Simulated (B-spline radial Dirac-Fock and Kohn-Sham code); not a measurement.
Rn²⁺: N6-O45O45 lines in intermediate coupling

System: radon as Rn²⁺ in the configuration [Xe] 4f14 5d10 6s2 6p4.

Input of the calculation (task.json; shells as n, l, electrons):

```json
{"items": [{
  "Z": 86,
  "q": 2,
  "cfg": [[1, 0, 2], [2, 0, 2], [2, 1, 6], [3, 0, 2], [3, 1, 6], [3, 2, 10], [4, 0, 2], [4, 1, 6], [4, 2, 10], [4, 3, 14], [5, 0, 2], [5, 1, 6], [5, 2, 10], [6, 0, 2], [6, 1, 4]],
  "A": 222,
  "rrms": 5.6915,
  "do": ["binding", "quiet", "double"]
}]}
```

Launch: `python xray_run.py task.json out`

Level of theory: Dirac-Fock ΔSCF + Breit + QED; a radial finite-basis atomic code. The two-hole levels come from diagonalising the Coulomb interaction among the jj configurations; intensities are independent-particle Coulomb rates. Kinetic energies are from the vacuum level. Correlation and solid-state effects are left out. Open outer shells are spectators and are not coupled to the holes.

```
kinetic energy (eV)  J  leading jj holes (weight)  leading LS term (weight)  intensity (%)
              83.48  0                O4O4 (0.91)                ¹S0 (0.70)           19.8
              88.23  2                O4O4 (0.94)                ³F2 (0.45)           25.0
              90.94  4                O4O5 (0.96)                ¹G4 (0.93)           23.9
              91.40  1                O4O5 (1.00)                ³P1 (1.00)            9.9
              92.25  2                O4O5 (0.93)                ³P2 (0.51)           11.3
              93.47  0                O5O5 (0.91)                ³P0 (0.70)            0.0
              93.81  3                O4O5 (1.00)                ³F3 (1.00)            7.7
              96.40  2                O5O5 (0.98)                ¹D2 (0.50)            1.3
              98.01  4                O5O5 (0.96)                ³F4 (0.93)            1.1
```

The strongest line, by its leading LS label ³F2, lies at 88.23 eV. The mean weight of the leading component is 0.96 in jj and 0.75 in LS coupling, so jj labels describe these levels better.
